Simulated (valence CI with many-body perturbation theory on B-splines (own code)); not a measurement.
# Isoelectronic trend, 63 electrons, Fr24+ to Cm33+

Level of theory: configuration interaction combined with many-body perturbation theory (CI+MBPT): three valence electrons over a frozen Dirac-Fock core [Kr] 4d10 4f14, radial functions for each j: 11 s, 11 p, 9 d, 7 f, 5 g, 2 h, 1 i, with the one-electron correlation potential Σ1, the two-electron term Σ2, the three-electron term Σ3, Breit, model QED; selected CI, second order for the rest (own B-spline code, finite nucleus). Basis and details of the method differ along the sequence, and some ions are missing.

Excitation energies in eV above the lowest level of each ion. Labels name the leading LS component, so a column can jump where levels mix; a blank means that no level of the computed list carries the label, and where several do, the lowest of them is shown. The ionisation energies from NIST are mostly theoretical or semi-empirical. By estimate, excited configurations hold to about 0.1 % in light ions and 0.5 % in heavy ones, terms of the ground configuration to 0.5 to 2 %, and small fine-structure intervals to 10 cm⁻¹ or more; near the neutral end and where shells cross, configurations can be misplaced by 0.1 to 0.6 eV.

| Ion | Lowest level | IE (eV) | IE, NIST (eV) | 5s2 5p 2P°_3/2 | 5s 5p2 4P_1/2 | 5s 5p2 4P_3/2 | 5s 5p2 2D_5/2 | 5s 5p2 2D_3/2 | 5s 5p2 2P_1/2 |
| --- | --- | --- | --- | --- | --- | --- | --- | --- | --- |
| Fr24+ | 5s2 5p 2P°_1/2 | 707.63 | 720 ± 40 | 47.59 | 56.26 | 96.93 | 101.5 | 107.5 |  |
| Ra25+ | 5s2 5p 2P°_1/2 | 754.22 | 770 ± 40 | 51.70 | 58.34 | 102.9 | 107.5 | 113.7 | 114.8 |
| Ac26+ | 5s2 5p 2P°_1/2 | 802.26 | 820 ± 40 | 56.08 | 60.44 | 109.1 | 113.9 | 120.3 | 121.3 |
| Th27+ | 5s2 5p 2P°_1/2 | 851.78 | 870 ± 40 | 60.73 | 62.54 | 115.7 | 120.6 | 127.1 | 128.0 |
| Pa28+ | 5s2 5p 2P°_1/2 | 902.78 | 920 ± 50 | 65.68 | 64.69 | 122.5 | 127.6 | 134.2 | 135.2 |
| Cm33+ | 5s2 5p 2P°_1/2 | 1180.7 | 1180 ± 60 | 95.43 | 75.65 | 162.1 | 167.8 | 175.2 | 176.0 |

Problem. Does the computed ground configuration or its J change in this range?

Solution. No, it stays 5s2 5p with J = 1/2; its leading component is 100 % 2P° at the start and 100 % 2P° at the end, where the leading jj configuration holds 100 %.

Shares of the ionisation energy in eV, for some of the ions:

| Ion | Σ1 | Σ2 | Σ3 | Breit | QED |
| --- | --- | --- | --- | --- | --- |
| Fr24+ | 2.88 | 0.266 | -0.0263 | -1.04 | -0.0226 |
| Ac26+ | 2.93 | 0.284 | -0.0271 | -1.21 | -0.0338 |
| Pa28+ | 2.98 | 0.306 | -0.0280 | -1.39 | -0.0476 |

Run times: 6 timed runs behind this took 45 s to 1.8 min of wall time each (median 90 s), on one thread of various AMD EPYC, Arm Neoverse and Intel Xeon processors. The hosts were shared with other jobs, which can slow a run.
